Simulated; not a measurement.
Question: These are the eigenvalues of the occupied orbitals of an atom or ion with whole-number occupations (hartree). Calculated with a radial shooting solver on a logarithmic mesh with Libxc functionals: scalar-relativistic Kohn-Sham, PBE, spin-polarised, spherical densities, finite nucleus; Fermi nuclear charge, rms radius of each element as measured or else 0.836 A^(1/3) + 0.57 fm.

orbital  eigenvalue
1s up     -4698.408
1s down   -4698.407
2s up     -962.5410
2s down   -962.4873
2p up     -807.0528
2p down   -807.0062
3s up     -311.1965
3s down   -311.1702
3p up     -268.1014
3p down   -268.0724
3d up     -233.0728
3d down   -233.0277
4s up     -137.4802
4s down   -137.3637
4p up     -122.0895
4p down   -121.9758
4d up     -108.2676
4d down   -108.1530

Which element is it, and in what charge state? The configuration may be excited. Open shells, if any, are filled with parallel spins first.

Answer: Z = 95, americium, charge +50: Am50+ in [Kr] 4d9. The list shows which subshells hold electrons but not how many an open one holds; the 1s level, -4698.4 hartree, gives Z - s = 96.9 by -(Z - s)^2/2, which with screening and relativity narrows Z to a few neighbours, and the depths of the outer levels then fix element, charge and occupations together.

The run behind this took 0.21 s on one thread (processor not recorded).
